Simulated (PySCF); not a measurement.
An EPR job, as run on `OCC1=C(F)C=CC=[C]1` [radical].

The calculation used UKS B3LYP, pcH-1 on C F H O, non-relativistic, mean-field spin-orbit, GIAO in PySCF.

Input of the driver that calls PySCF (job settings, then Cartesian coordinates in Å):

```
{"job": {"kind": "epr", "basis": "pcH-1"}, "charge": 0, "multiplicity": 2}
O      2.7580     0.2005     0.7242
C      2.0408    -0.4415    -0.2977
C      0.5393    -0.3274    -0.1442
C     -0.3037    -1.3983    -0.0566
C     -1.6578    -1.3496     0.0834
C     -2.2449    -0.0868     0.1491
C     -1.4582     1.0477     0.0672
C     -0.0905     0.9192    -0.0792
F      0.6708     2.0385    -0.1646
H      2.5544     1.1437     0.7078
H      2.3253    -0.0400    -1.2839
H      2.3283    -1.4938    -0.2523
H     -2.2605    -2.2415     0.1470
H     -3.3146     0.0028     0.2648
H     -1.8912     2.0347     0.1133
```

The driver printed:

```
UKS, coarse grid
  cycle   1  E = -445.22905412  |g| = 5.83e-01
  cycle   2  E = -445.06825637  |g| = 8.92e-01
  cycle   3  E = -445.34732415  |g| = 9.91e-02
  cycle   4  E = -445.35099661  |g| = 5.12e-02
  cycle   5  E = -445.35222880  |g| = 2.05e-02
  cycle   6  E = -445.35245090  |g| = 4.86e-03
  cycle   7  E = -445.35247188  |g| = 2.05e-03
  cycle   8  E = -445.35247698  |g| = 1.30e-03
  cycle   9  E = -445.35248076  |g| = 5.27e-04
UKS, final grid
  cycle   1  E = -445.35247990  |g| = 4.96e-04
  cycle   2  E = -445.35248010  |g| = 6.42e-04
  cycle   3  E = -445.35248033  |g| = 1.83e-04
  cycle   4  E = -445.35248044  |g| = 1.87e-04
  cycle   5  E = -445.35248050  |g| = 4.57e-05
  cycle   6  E = -445.35248050  |g| = 1.09e-05
E = -445.35248050 Eh   <S^2> = 0.7569 (exact 0.7500)
g shifts (ppm)      1          2          3
  rmc          -171       -171       -171
  gc             29         17          7
  oz_so        -576         73        733
  total        -717        -81        569
hyperfine (MHz)  atom isotope    a_iso     a_fc   dipolar eigenvalues
    0   17O       0.11       0.11     -2.01      0.80      1.21
    1   13C      31.98      31.98     -3.50     -3.16      6.66
    2   13C      24.85      24.85    -13.18     -1.34     14.52
    3   13C     406.85     406.85    -78.48    -61.88    140.36
    4   13C      14.73      14.73    -13.85     -2.18     16.03
    5   13C      59.30      59.30     -6.25     -1.81      8.06
    6   13C      -6.93      -6.93     -6.29      2.31      3.98
    7   13C      66.88      66.88     -4.91     -0.65      5.56
    8   19F      43.30      43.30    -28.72    -12.84     41.55
    9    1H      -0.14      -0.14     -1.61     -0.72      2.33
   10    1H       0.14       0.14     -2.36     -2.15      4.51
   11    1H      -2.54      -2.54     -5.68     -2.80      8.48
   12    1H      53.78      53.78     -6.89     -5.68     12.57
   13    1H      19.64      19.64     -2.91     -2.30      5.21
   14    1H       2.55       2.55     -1.53      0.35      1.18
```

Atoms in this output count from 0. The g shifts stand along the tensor's principal axes 1 to 3: rmc is the relativistic mass correction, gc the gauge correction, oz_so the orbital-Zeeman/spin–orbit term. a_fc is the Fermi-contact part of a_iso, which also holds a spin–orbit part where one was computed. The run used 285 basis functions and 15 SCF iterations in all.

Task: Where does the spin sit (Mulliken spin populations, atoms from 0)?

Result: 3 C +1.01, 2 C -0.10, 4 C -0.07, 5 C +0.06, 7 C +0.06, 6 C -0.04, 1 C +0.03, 12 H +0.02. Over all atoms they add up to 1.

Isolated species at its GFN2-xTB geometry (one conformer only).
Labels such as C1 count atoms from 1, the log's own numbers from 0.

Run time: the PySCF run behind this (15 atoms in its input) took 79 s (wall time) on one thread of Arm Neoverse V1, with a peak memory of 1.1 GiB. The host was shared with other jobs.
